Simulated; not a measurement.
Starting geometry of a relaxation: Cl2HSi (intended: SMILES Cl[SiH]Cl), positions of Cl1 and Si2 exchanged.

```xyz
4

Cl     0.0047     0.1836     0.4297
Si    -1.6533    -0.8447    -0.1039
Cl     1.6577    -0.8369    -0.1334
H     -0.0092     1.4980    -0.1924
```
Charge 0, spin multiplicity 2.

Calculation: PBE0/def2-TZVP, unrestricted.

After 21 energy evaluations the energy has fallen by 133.0 kcal/mol and it ends as a complex of ClSi + ClH (closest contact Cl1···H4 2.5 Å). Against the start: No longer counted as bonds: Cl1–Cl3 (2.02 → 3.79 Å), Cl1–H4 (1.45 → 2.51 Å). Newly counted as bonds: Cl3–H4 (2.87 → 1.29 Å). The end point (Cs): minimum of the loosely bound pieces.

Final geometry:
```xyz
4

Cl    -1.0959     0.7281     0.8351
Si    -2.3042    -0.7435    -0.0040
Cl     2.2503    -0.1743    -0.6929
H      1.1498     0.1898    -0.1381
```

Another start of this set ends 50.4 kcal/mol lower at this level (the intended structure, SMILES Cl[SiH]Cl; Cs). At the end point <S²> = 0.76. Which piece holds the spin is not read from the run. Distances between the pieces and their soft modes are only loosely converged. Bonds are judged by distance (1.2 times the sum of covalent radii, 1.32 for bridging hydrogen, 1.5 where pieces are held stiffly; atoms across a flat four-ring of two O, N, S or halogen bridges, and doubly bridged s-block atoms, are not joined).
